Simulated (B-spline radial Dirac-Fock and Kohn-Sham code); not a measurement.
**Cf: non-radiative channels of the L3 vacancy**

System: atomic californium, configuration [Rn] 5f10 6d2 (an excited configuration).

Input file task.json (cfg lists n, l and occupation; rrms is the nuclear radius in fm):

```json
{"items": [{
  "Z": 98,
  "q": 0,
  "cfg": [[1, 0, 2], [2, 0, 2], [2, 1, 6], [3, 0, 2], [3, 1, 6], [3, 2, 10], [4, 0, 2], [4, 1, 6], [4, 2, 10], [4, 3, 14], [5, 0, 2], [5, 1, 6], [5, 2, 10], [5, 3, 10], [6, 0, 2], [6, 1, 6], [6, 2, 2]],
  "A": 251,
  "rrms": 5.8435,
  "do": ["binding", "quiet", "decay"],
  "holes": ["K", "L1", "L2", "L3", "M1", "M2", "M3", "M4", "M5", "N1", "N2", "N3", "N4", "N5", "N6", "N7"]
}]}
```

Launch: `python xray_run.py task.json out`

The computed values come from a radial B-spline solver: one-electron (LDA, Dirac) transition rates at Dirac-Fock energies. Kinetic energies are configuration averages from the vacuum level; the two-hole energies are estimated from single-hole states.

```csv
transition,kinetic energy (eV),width (meV),share (%)
L3-M1M3,7934.3,155,3.1
L3-M2M3,8334.1,267,5.4
L3-M2M5,9200.5,87.3,1.8
L3-M3M3,9567.8,285,5.8
L3-M3M4,10200.2,326,6.6
L3-M3M5,10444.8,400,8.1
L3-M4M5,11065.4,862,17.5
L3-M5M5,11306.8,530,10.8
L3-M3N2,13100.4,65.4,1.3
L3-M3N3,13441.0,123,2.5
L3-M3N4,13738.9,77.4,1.6
L3-M3N5,13800.6,93.3,1.9
L3-M5N3,14316.0,72.3,1.5
L3-M4N5,14438.8,143,2.9
L3-M5N4,14614.5,174,3.5
L3-M5N5,14677.3,203,4.1
```

The listed channels hold 78 % of the non-radiative rate. Summed by principal shells, of 4.92 eV in all: LMM 62.0 %, LMN 27.7 %, LMO 5.7 %, LNN 2.8 %, LNO 1.2 %, LMP 0.4 %.
